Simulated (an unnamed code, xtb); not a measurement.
## Isomers of C7H7N in order of energy

7 gas-phase structures of C7H7N, from a drawn sample of its isomers (lower ones may exist). Each was relaxed with GFN2-xTB; where two conformers were screened, the lower at r2SCAN-D4/def2-SVP is listed:

A. `C=C=Cn1cccc1`, a singlet
B. `C1=C[C@@H]2C=NCC2=C1`, a singlet
C. `N#CC1C=CCC=C1`, a singlet
D. `N#CCC1=CC=CC1`, a singlet
E. `C#Cc1cccn1C`, a singlet
F. `NC1=CC2=C(C=C1)C2`, a singlet
G. `N#CC1=CC[C@@H]2C[C@H]12`, a singlet

Estimate their order in r2SCAN-D4/def2-SVP energy at these geometries, lowest first.

Calculated order at r2SCAN-D4/def2-SVP: D (0.0), C (15.3), G (19.8), B (47.6), E (54.2), A (60.8), F (79.9) kJ/mol.

Energies above the lowest of each column, in kJ/mol; the last columns are at B3LYP/def2-SVP geometries and were run for some of them only (a dash: not run or not comparable):

| structure | GFN2-xTB | HF/STO-3G | r2SCAN-D4/def2-SVP | B3LYP/def2-SVP | CCSD(T)/def2-SVP + ΔMP2/def2-TZVPP |
| --- | --- | --- | --- | --- | --- |
| D | 23.0 | 17.2 | 0.0 | 0.0 | 0.0 |
| C | 38.7 | 18.6 | 15.3 | 7.2 | 5.8 |
| G | 17.5 | 0.0 | 19.8 | 33.3 | 36.1 |
| B | 6.0 | 72.0 | 47.6 | 64.2 | – |
| E | 0.0 | 139.0 | 54.2 | 58.5 | – |
| A | 14.7 | 209.5 | 60.8 | 63.2 | – |
| F | 93.7 | 236.9 | 79.9 | – | – |

CCSD(T)/def2-SVP + ΔMP2/def2-TZVPP puts D lowest of those it was run on; GFN2-xTB picks E, HF/STO-3G picks G. Flexible structures stand in one conformer each, not always the lowest. Frequencies (GFN2-xTB) were run for C, D, G alone. ΔMP2 is the change of the MP2 energy from the smaller to the larger basis.

Over these structures GFN2-xTB departs from r2SCAN-D4/def2-SVP by 30.2 kJ/mol on average once a common shift is removed. The r2SCAN-D4/def2-SVP energy: about 2.1 s on a shared host (unnamed code).

Hardware used for the timed runs behind this: 4 threads of Arm Neoverse V1. The machines were shared, and the unnamed code was a development build.
